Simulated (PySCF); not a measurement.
**C₆ coefficients of unlike pairs at PBE**

Calculated with PySCF 2.14 from the dipole response of each species, C₆(A,B) = (3/π) ∫ α_A(iu) α_B(iu) du, in atomic units, from isotropic polarisabilities. For ions this is the dispersion term alone; charge-induced terms of lower order in 1/R come first.

| species | configuration | basis | relativity | α (bohr³) | C₆ (like pair) |
| --- | --- | --- | --- | --- | --- |
| F³⁺ | [He] 2s2 2p2 (3P) | aug-cc-pwCVTZ (7s6p4d2f) | none | 0.9399 | 0.8510 |
| Ne | [Ne] (1S) | dyall-av2z (11s7p2d) | none | 2.123 | 4.706 |
| At | [Xe] 4f14 5d10 6s2 6p5 (2P) | def2-TZVPPD with the def2 core potential (60 electrons) (7s6p4d2f) | core potential | 41.83 | 519.7 |
| Ne³⁺ | [He] 2s2 2p3 (4S) | x2c-TZVPPall with one added diffuse shell each of s, p, d type (6s4p3d1f) | spin-free X2C | 0.6854 | 0.6059 |

Estimate C₆ for Ne³⁺ with F³⁺.

The integral gives 0.7119. The combination rule 2 C_A C_B / (C_A α_B/α_A + C_B α_A/α_B) gives 0.7105 and the geometric mean 0.7180.

No spin-orbit coupling is included.

The other pairs:

| pair | C₆ |
| --- | --- |
| Ne³⁺, Ne | 1.678 |
| Ne, F³⁺ | 1.999 |
| At, F³⁺ | 18.40 |
| At, Ne | 42.47 |
| Ne³⁺, At | 14.48 |
